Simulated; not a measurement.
In(AsMe3)Et3 (C9H24AsIn). The state is a triplet with charge 0. Geometry r2SCAN-D4/def2-SVP, that of the neutral singlet; atoms count from 1.

```xyz
35

In   -1.490    0.210    0.091
As    1.349   -0.191   -0.082
C     2.023   -2.010    0.154
C     2.231    0.293   -1.758
C     2.477    0.767    1.195
H     3.121   -2.036    0.084
H     1.589   -2.659   -0.621
H     1.707   -2.388    1.138
H     1.780   -0.277   -2.583
H     2.075    1.365   -1.952
H     3.310    0.082   -1.711
H     2.301    1.848    1.093
H     2.202    0.465    2.216
H     3.542    0.549    1.021
C    -1.828   -1.420    1.543
C    -1.090   -1.221    2.866
H    -1.534   -2.375    1.071
H    -2.917   -1.498    1.721
H    -1.258   -2.046    3.585
H     0.004   -1.148    2.724
H    -1.398   -0.290    3.374
C    -1.867   -0.161   -2.054
C    -1.463   -1.560   -2.513
H    -1.336    0.612   -2.639
H    -2.943    0.008   -2.244
H    -1.646   -1.734   -3.591
H    -0.388   -1.758   -2.344
H    -2.011   -2.348   -1.967
C    -1.349    2.291    0.816
C    -0.643    3.233   -0.158
H    -0.835    2.285    1.796
H    -2.374    2.651    1.020
H    -0.569    4.271    0.218
H     0.391    2.905   -0.377
H    -1.163    3.283   -1.131
```

In the def2 sets In takes a core potential; there is no spin–orbit coupling. At PBE0-D4/def2-SVP a singlet of charge 0 lies 5.10 eV below the triplet at the same geometry.

Problem. Estimate the Mulliken populations of the heavy atoms from the PBE0/def2-SVP orbitals of the program.

Solution. 
| atom | charge (e) | spin (α − β) |
| --- | --- | --- |
| In1 | 0.03 | 0.94 |
| As2 | 0.09 | 0.03 |
| C3 | -0.23 | 0.00 |
| C4 | -0.22 | 0.00 |
| C5 | -0.22 | 0.00 |
| C15 | -0.27 | 0.08 |
| C16 | -0.10 | 0.00 |
| C22 | -0.25 | 0.19 |
| C23 | -0.11 | 0.00 |
| C29 | -0.09 | 0.54 |
| C30 | -0.12 | -0.02 |
Mulliken values depend strongly on the basis.

Problem. Where does the spin sit?

Solution. Summed by element: In 0.94, As 0.03, C 0.79, H 0.24, of 2 unpaired in all. Largest on single atoms: In1 0.94, C29 0.54, C22 0.19.

Problem. And the Mayer bond orders between heavy atoms (over 0.3)?

Solution. In1–As2 0.39 (2.87 Å); In1–C15 0.81 (2.21 Å); In1–C22 0.71 (2.21 Å); In1–C29 0.33 (2.21 Å); As2–C3 1.03 (1.95 Å); As2–C4 1.03 (1.95 Å); As2–C5 1.00 (1.95 Å); C15–C16 1.09 (1.53 Å); C22–C23 1.07 (1.53 Å); C29–C30 1.10 (1.53 Å).
